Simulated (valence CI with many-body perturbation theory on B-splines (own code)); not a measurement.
The numbers below are computed, except where a source is named.
Sensitivity of CI+MBPT for Fr LXXIV

Method: relativistic CI+MBPT: four valence electrons over a frozen Dirac-Fock core [Ne], a basis of 6 s, 6 p, 5 d, 3 f, 1 g functions for each j, with the one-electron correlation potential Σ1, the two-electron term Σ2, the three-electron term Σ3, Breit, model QED; selected CI, second order for the rest, scaled by the run's own slope (own B-spline code, finite nucleus).

The last digits are not significant, and no measured levels were compared; by estimate large intervals hold to a few tenths of a per cent, small ones and those within an open d or f shell to about a per cent.

The reference run has the lowest level (3s^2 3p1/2^2) J=0 and an ionisation energy of 9895.68 eV. Its largest variational space holds 9998 state functions.

Levels are named by their leading jj configuration (3d3/2^4 stands for four electrons in 3d with j = 3/2), which in mixed levels can hold well under half, so a name can repeat and another be missing.

Changed runs:
A. orbitals per symmetry with explicit Σ2 and valence Breit (the others get mean screening factors) 5 → 2
B. logarithmic knot step 0.27 → 0.33
C. scale of Σ2 1 → 0
D. logarithmic knot step 0.27 → 1.1 (bad on purpose)

Excitation energies of the reference run in cm⁻¹, and shifts in cm⁻¹:

| Level | Reference | A | B | C | D |
| --- | --- | --- | --- | --- | --- |
| (3s^2 3p1/2 3p3/2) J=1 | 6254230 | -58 | -11 | -1740 | +1223 |
| (3s^2 3p1/2 3p3/2) J=2 | 6342690 | -125 | -11 | -1488 | +1215 |
| (3s 3p1/2^2 3p3/2) J=2 | 8044010 | -101 | +29 | -926 | -614 |
| (3s 3p1/2^2 3p3/2) J=1 | 8292950 | -23 | +20 | +930 | -330 |
| (3s^2 3p1/2 3d3/2) J=2 | 8433730 | -165 | -12 | +479 | +766 |
| (3s^2 3p1/2 3d3/2) J=1 | 8907380 | -70 | -2.7 | +6628 | +463 |
| (3s^2 3p1/2 3d5/2) J=2 | 10019500 | -84 | -12 | +3016 | +757 |
| (3s^2 3p1/2 3d5/2) J=3 | 10039000 | -116 | -12 | +2075 | +779 |
| (3s 3p1/2^2 3d3/2) J=1 | 10268600 | -34 | +27 | +1903 | -1066 |
| (3s 3p1/2^2 3d3/2) J=2 | 10344700 | -84 | +27 | +2195 | -1068 |
| (3s 3p1/2^2 3d5/2) J=3 | 11808100 | -81 | +27 | +3697 | -1071 |
| (3s 3p1/2^2 3d5/2) J=2 | 11948600 | -21 | +27 | +3964 | -1077 |
| Ionisation energy (eV) | 9895.68 | -0.013 | -0.002 | -0.24 | +0.09 |

Cost: 5 timed runs behind this needed 10 to 13 s of wall time each (median 12 s), on one thread of Arm Neoverse V1. The hosts were shared with other jobs, which can slow a run.
